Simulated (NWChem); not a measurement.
|  | SMILES | formula | geometry optimised at |
|---|---|---|---|
| A | Cl[Si@@H](C)F | CH4ClFSi | PBE-D3(BJ)/def2-SVP |
| B | C(#N)/C=C/C#C | C5H3N | PBE-D3(BJ)/def2-SVP |
| C | FC1=CO[Si]1(F)F | C2HF3OSi | PBE-D3(BJ)/def2-SVP |
| D | Cl[SiH2][SiH](Cl)Cl | Si2H3Cl3 | PBE0/def2-SVP |

Rank by solvation free energy in water, lowest first, as NWChem gives it at M06-2X/def2-SVP with SMD on gas-phase geometries. Flexible species stand in one conformer each, which need not be the lowest.

B (-2.3 kcal/mol), C (-0.9 kcal/mol), A (-0.2 kcal/mol), D (0.6 kcal/mol)
